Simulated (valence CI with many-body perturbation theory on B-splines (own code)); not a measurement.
Energy levels of Cf XVII

Calculated by relativistic CI+MBPT: four valence electrons over a frozen Dirac-Fock core [Xe] 4f14 5d10, radial functions for each j: 7 s, 7 p, 7 d, 7 f, 4 g, 2 h, with the one-electron correlation potential Σ1, the two-electron term Σ2, the three-electron term Σ3, Breit, model QED; selected CI, second order for the rest, scaled by the run's own slope (own B-spline code, finite nucleus).

No measured levels were compared; by estimate terms of the open shell hold to a few per cent of their energy, and close levels can change places; configurations with another count of f electrons can be misplaced by thousands of cm⁻¹. Among the levels kept, up to 270 cm⁻¹ of a level comes from second order outside the variational space, and about a tenth of that is noise between levels of different J, which matters for small intervals.

Levels 91 to 135 of 217, with energies above the lowest level, (5f5/2 6s^2 6p1/2) J=3. "Leading %" is the weight of the configuration and term that name the level; weights of strongly mixed levels are sums over their largest components and can fall short. In the jj column 3d3/2^4 stands for four electrons in 3d with j = 3/2.

| No. | Configuration | Term | J | E (cm⁻¹) | Leading % | Leading jj | Second component | g |
| --- | --- | --- | --- | --- | --- | --- | --- | --- |
| 91 | 5f3 6s | 3H° | 6 | 279660 | 18 | 5f5/2 5f7/2^2 6s (44 %) | 14 % 5f3 6s 5G° | 1.113 |
| 92 | 5f3 6s | 3L° | 7 | 279870 | 36 | 5f5/2^2 5f7/2 6s (84 %) | 24 % 5f3 6s 1K° | 0.990 |
| 93 | 5f3 6s | 3H° | 4 | 282030 | 15 | 5f7/2^2 6s 6p1/2 (48 %) | 14 % 5f3 6s 1G° | 1.050 |
| 94 | 5f3 6s | 3F° | 2 | 282210 | 33 | 5f5/2^2 5f7/2 6s (77 %) | 25 % 5f3 6s 5D° | 1.066 |
| 95 | 5f2 6s 6p | 3D° | 1 | 282430 | 50 | 5f5/2 5f7/2 6s 6p1/2 (48 %) | 8 % 5f3 6s 3D° | 0.860 |
| 96 | 5f3 6s | 3D° | 3 | 282650 | 32 | 5f5/2 5f7/2^2 6s (35 %) | 12 % 5f2 6s 6p 3F° | 1.154 |
| 97 | 5f2 6s 6p | 3G° | 5 | 283460 | 25 | 5f7/2^2 6s 6p1/2 (62 %) | 14 % 5f3 6s 3I° | 1.047 |
| 98 | 5f3 6s | 3I° | 6 | 284050 | 40 | 5f5/2 5f7/2^2 6s (76 %) | 28 % 5f3 6s 5G° | 1.111 |
| 99 | 5f2 6s 6p | 3P° | 0 | 284720 | 49 | 5f5/2 5f7/2 6s 6p1/2 (83 %) | 34 % 5f2 6s 6p 1S° |  |
| 100 | 5f3 6s | 3L° | 8 | 285700 | 37 | 5f5/2^2 5f7/2 6s (58 %) | 32 % 5f3 6s 3K° | 1.094 |
| 101 | 5f3 6s | 3G° | 4 | 285860 | 52 | 5f5/2 5f7/2^2 6s (67 %) | 13 % 5f3 6s 1G° | 1.080 |
| 102 | 5f3 6s | 5S° | 2 | 285950 | 15 | 5f5/2 5f7/2 6s 6p1/2 (34 %) | 12 % 5f3 6s 3F° | 1.341 |
| 103 | 5f3 6s | 5F° | 5 | 286130 | 20 | 5f5/2 5f7/2^2 6s (46 %) | 20 % 5f3 6s 5G° | 1.191 |
| 104 | 5f3 6s | 5D° | 3 | 286370 | 38 | 5f5/2 5f7/2^2 6s (33 %) | 14 % 5f3 6s 3D° | 1.289 |
| 105 | 5f3 6s | 3D° | 1 | 286830 | 41 | 5f5/2^2 5f7/2 6s (46 %) | 19 % 5f3 6s 3P° | 0.851 |
| 106 | 5f3 6s | 3G° | 3 | 288520 | 49 | 5f5/2^2 5f7/2 6s (57 %) | 11 % 5f3 6s 3F° | 0.920 |
| 107 | 5f3 6s | 3S° | 1 | 289120 | 38 | 5f5/2 5f7/2^2 6s (56 %) | 23 % 5f3 6s 3D° | 1.224 |
| 108 | 5f3 6s | 3H° | 6 | 289530 | 55 | 5f5/2 5f7/2^2 6s (43 %) | 9 % 5f2 6s 6p 3K° | 1.093 |
| 109 | 5f2 6s 6p | 3D° | 3 | 290080 | 26 | 5f7/2^2 6s 6p1/2 (63 %) | 15 % 5f2 6s 6p 3F° | 1.168 |
| 110 | 5f3 6s | 3P° | 0 | 292000 | 44 | 5f5/2 5f7/2^2 6s (82 %) | 42 % 5f3 6s 5D° |  |
| 111 | 5f3 6s | 3K° | 7 | 292050 | 24 | 5f5/2 5f7/2^2 6s (30 %) | 20 % 5f3 6s 1K° | 1.052 |
| 112 | 5f3 6s | 3H° | 6 | 292770 | 20 | 5f5/2 5f7/2^2 6s (47 %) | 19 % 5f3 6s 5G° | 1.078 |
| 113 | 5f3 6s | 3H° | 4 | 292780 | 34 | 5f5/2^2 5f7/2 6s (70 %) | 14 % 5f3 6s 3G° | 1.014 |
| 114 | 5f3 6s | 1D° | 2 | 292880 | 16 | 5f7/2^2 6s 6p1/2 (52 %) | 14 % 5f2 6s 6p 3P° | 1.375 |
| 115 | 5f3 6s | 1H° | 5 | 292920 | 31 | 5f5/2 5f7/2^2 6s (49 %) | 19 % 5f3 6s 3H° | 1.036 |
| 116 | 5f3 6s | 3I° | 7 | 293680 | 50 | 5f5/2 5f7/2^2 6s (81 %) | 45 % 5f3 6s 3L° | 1.015 |
| 117 | 5f3 6s | 3P° | 2 | 295460 | 20 | 5f5/2 5f7/2^2 6s (31 %) | 10 % 5f3 6s 5D° | 1.257 |
| 118 | 5f3 6s | 5D° | 4 | 295910 | 82 | 5f5/2 5f7/2^2 6s (64 %) | 6 % 5f3 6s 3H° | 1.424 |
| 119 | 5f3 6s | 3F° | 3 | 296230 | 57 | 5f5/2 5f7/2^2 6s (68 %) | 24 % 5f3 6s 3G° | 1.029 |
| 120 | 5f3 6s | 5D° | 1 | 296420 | 30 | 5f5/2 5f7/2^2 6s (70 %) | 26 % 5f3 6s 3P° | 1.227 |
| 121 | 5f3 6s | 3I° | 6 | 298350 | 58 | 5f5/2 5f7/2^2 6s (48 %) | 14 % 5f2 6s 6p 3H° | 1.062 |
| 122 | 5f3 6s | 3H° | 5 | 298390 | 38 | 5f5/2 5f7/2^2 6s (38 %) | 12 % 5f3 6s 1H° | 0.992 |
| 123 | 5f3 6s | 3F° | 4 | 299320 | 26 | 5f5/2 5f7/2^2 6s (53 %) | 23 % 5f3 6s 3H° | 1.044 |
| 124 | 5f3 6s | 3I° | 5 | 300210 | 21 | 5f5/2^2 5f7/2 6s (39 %) | 20 % 5f3 6s 3G° | 1.032 |
| 125 | 5f3 6s | 3D° | 2 | 301770 | 54 | 5f5/2 5f7/2^2 6s (57 %) | 14 % 5f3 6s 3F° | 1.079 |
| 126 | 5f3 6s | 3L° | 9 | 302750 | 100 | 5f5/2 5f7/2^2 6s (100 %) |  | 1.110 |
| 127 | 5f3 6s | 3L° | 8 | 303560 | 57 | 5f5/2 5f7/2^2 6s (57 %) | 38 % 5f3 6s 3K° | 1.066 |
| 128 | 5f3 6s | 3G° | 4 | 303630 | 46 | 5f5/2 5f7/2^2 6s (83 %) | 29 % 5f3 6s 3H° | 1.017 |
| 129 | 5f3 6s | 3D° | 3 | 303810 | 22 | 5f5/2 5f7/2^2 6s (47 %) | 19 % 5f3 6s 3F° | 1.227 |
| 130 | 5f3 6s | 3D° | 2 | 304530 | 43 | 5f5/2 5f7/2^2 6s (61 %) | 25 % 5f3 6s 1D° | 1.154 |
| 131 | 5f3 6s | 3I° | 7 | 304740 | 75 | 5f5/2 5f7/2^2 6s (72 %) | 6 % 5f2 6s 6p 3K° | 1.134 |
| 132 | 5f3 6s | 3D° | 1 | 305900 | 41 | 5f5/2 5f7/2 6s 6p1/2 (36 %) | 15 % 5f2 6s 6p 3D° | 0.856 |
| 133 | 5f3 6s | 3F° | 2 | 307510 | 25 | 5f5/2 5f7/2^2 6s (40 %) | 17 % 5f3 6s 3P° | 1.082 |
| 134 | 5f3 6s | 3G° | 5 | 307910 | 51 | 5f5/2 5f7/2^2 6s (74 %) | 20 % 5f3 6s 3I° | 1.084 |
| 135 | 5f3 6s | 1H° | 5 | 309460 | 42 | 5f7/2^3 6s (46 %) | 40 % 5f3 6s 3G° | 1.105 |

Where two levels of one J and parity lie close, their mixing, g and order are uncertain.

Time and hardware: the run behind this took 5.9 min (wall time) on one thread of Intel Xeon at 2.3 GHz. The host was shared with other jobs, which can slow a run.
